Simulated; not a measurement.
AlMe2F (C2H6AlF): single points at one geometry.

```yaml
crystal:
  periodic: [false, false, false]
  atoms:
    - {symbol: Al, position_ang: [-0.338758, -0.577705, -0.004254]}
    - {symbol: C, position_ang: [1.615419, -0.683202, -0.000433]}
    - {symbol: H, position_ang: [2.032191, -0.240695, 0.930296]}
    - {symbol: H, position_ang: [2.049181, -0.102673, -0.842881]}
    - {symbol: H, position_ang: [1.987244, -1.724939, -0.075174]}
    - {symbol: C, position_ang: [-1.384344, 1.076573, 0.005681]}
    - {symbol: H, position_ang: [-1.229949, 1.642819, -0.938565]}
    - {symbol: H, position_ang: [-1.065043, 1.750563, 0.829280]}
    - {symbol: H, position_ang: [-2.472406, 0.893294, 0.113556]}
    - {symbol: F, position_ang: [-1.193526, -2.034034, -0.017506]}
basis:
  gaussian: {orbitals: def2-TZVPP, initial_orbitals: start.molden}
correlation: {method: ccsd_t}
scf: {omitted_lower_state_checks: [starts]}
output: {orbitals: {seedname: orbitals}}
```

The file start.molden holds the orbitals of an earlier run on this structure, at another level or in another basis.

```sh
$ dft run in.yaml --threads 4 --pin off --events-out ev --progress --plain --max-ram 3916MiB
```

It prints (some lines left out):

```
Functional definition: HF
1285 factors; integrals over basis functions are off by at most 1.2e-3 eV
mean field evaluation 1: about -11448.7782 eV, gradient 2.7e1 eV
mean field evaluation 2: about -11449.3915 eV, gradient 7.5e-1 eV
mean field evaluation 4: about -11449.5356 eV, gradient 6.4e-3 eV
mean field evaluation 8: about -11449.5356 eV, gradient 2.7e-6 eV
mean field -11449.53564946 eV, -420.7626743435 hartree, gradient 4.0e-6 eV, S^2 0.000000; 0 other end points of the search recorded, 0 dependent functions left out
8 core orbitals not correlated: weight in the atoms' cores, before any rotation towards them, 1.000 or more for the frozen orbitals, at most 0.000 for the correlated occupied ones
reference -11449.53564946 eV, -420.7626743435 hartree; 12, 12 occupied and 199, 199 virtual orbitals, 1285 factors
second order -18.80651568 eV of doubles, -0.00000000 eV of singles
cycle   1  -19.23733320 eV  change   -4.3e-1 eV  update   8.8e-2
cycle   2  -19.63106704 eV  change   -3.9e-1 eV  update   2.6e-2
cycle   3  -19.73222357 eV  change   -1.0e-1 eV  update   1.4e-2
cycle   4  -19.72771602 eV  change    4.5e-3 eV  update   3.0e-3
cycle   5  -19.72633882 eV  change    1.4e-3 eV  update   1.3e-3
cycle   6  -19.72664283 eV  change   -3.0e-4 eV  update   3.7e-4
cycle   7  -19.72651268 eV  change    1.3e-4 eV  update   1.4e-4
cycle   8  -19.72646783 eV  change    4.5e-5 eV  update   4.0e-5
cycle   9  -19.72647907 eV  change   -1.1e-5 eV  update   1.5e-5
perturbative correction -0.66216656 eV, -0.0243341721 hartree
Total energy: -11469.92429509 eV, -421.5119432505 hartree
Checks for a lower state left out: starts
```

It took 55 s on 4 threads of Arm Neoverse V2 on a shared host, peak host memory 3.3 GiB.

As the first input, with `gaussian: {orbitals: def2-SVP, initial_orbitals: start.molden}`, `hamiltonian: {xc: pbe0, dispersion: d4}` and without the key `correlation` (abridged; 0.75 s):

```
Functional definition: PBE0
mean field -11473.96843801 eV, -421.6605627618 hartree, gradient 8.2e-6 eV, S^2 0.000000
Total energy: -11474.08921146 eV, -421.6650011041 hartree
Checks for a lower state left out: starts
```

The first input with `gaussian: {orbitals: def2-TZVPD, initial_orbitals: start.molden}`, `hamiltonian: {xc: r2scan, dispersion: d4}` and without the key `correlation` (abridged; 3.3 s):

```
Functional definition: r2SCAN
mean field -11487.40075971 eV, -422.1541914796 hartree, gradient 1.7e-5 eV, S^2 0.000000
Total energy: -11487.43664115 eV, -422.1555100981 hartree
Checks for a lower state left out: starts
```

The first input with `gaussian: {orbitals: def2-TZVP, initial_orbitals: start.molden}`, `hamiltonian: {xc: {name: wB97M-V}}` and without the key `correlation` (abridged; 4.4 s):

```
Functional definition: wB97M-V
mean field -11488.06723127 eV, -422.1786838574 hartree, gradient 2.6e-5 eV, S^2 0.000000
Total energy: -11488.06728352 eV, -422.1786857779 hartree
Checks for a lower state left out: starts
```

The first input with `gaussian: {orbitals: def2-TZVP, initial_orbitals: start.molden}`, `hamiltonian: {xc: pbe}`, `correlation: {method: rpa}` and without the key `output` (abridged; 2.3 s):

```
Functional definition: PBE
mean field -11481.05293964 eV, -421.9209133948 hartree, gradient 7.8e-6 eV, S^2 0.000000
8 core orbitals not correlated: weight in the atoms' cores, before any rotation towards them, 1.000 or more for the frozen orbitals, at most 0.000 for the correlated occupied ones
Total energy: -11478.31362407 eV, -421.8202454041 hartree
Checks for a lower state left out: starts
```

As the first input, with `gaussian: {orbitals: def2-TZVP, initial_orbitals: start.molden}`, `hamiltonian: {xc: pbe0, dispersion: d4}`, `output: {forces: true, orbitals: {seedname: orbitals}}` and without the key `correlation` (abridged; 1.9 s):

```
Functional definition: PBE0
mean field -11482.09780216 eV, -421.9593113841 hartree, gradient 7.2e-6 eV, S^2 0.000000
Total energy: -11482.21857801 eV, -421.9637498146 hartree
Atom 0 force    -0.281325    -0.479435     0.003601 eV/Å
Atom 1 force     0.336852    -0.009099     0.004152 eV/Å
Atom 2 force    -0.192601    -0.207026    -0.436580 eV/Å
Atom 3 force    -0.201853    -0.272149     0.396262 eV/Å
Atom 4 force    -0.188666     0.504337     0.035314 eV/Å
Atom 5 force    -0.172882     0.289106    -0.010636 eV/Å
Atom 6 force    -0.075061    -0.260032     0.442577 eV/Å
Atom 7 force    -0.149017    -0.317725    -0.387752 eV/Å
Atom 8 force     0.530884     0.081229    -0.051329 eV/Å
Atom 9 force     0.393669     0.670795     0.004391 eV/Å
Dipole moment:     0.213525     0.363812     0.002397 e Å
Checks for a lower state left out: starts
```

The first input with `gaussian: {orbitals: def2-TZVP, initial_orbitals: start.molden}`, `hamiltonian: {xc: {name: B2PLYP}}` and without the key `correlation`, `output` (abridged; 2.4 s):

```
Functional definition: B2PLYP
mean field -11477.82880335 eV, -421.8024285712 hartree, gradient 1.2e-6 eV, S^2 0.000000
8 core orbitals not correlated: weight in the atoms' cores, before any rotation towards them, 1.000 or more for the frozen orbitals, at most 0.000 for the correlated occupied ones
second order -22.08961802 eV of doubles, -0.00000000 eV of singles
Total energy: -11483.79317138 eV, -422.0216150537 hartree
Checks for a lower state left out: starts
```

Geometry: PBE-D4/def2-SVP.

Correlated methods freeze 8 core orbitals.
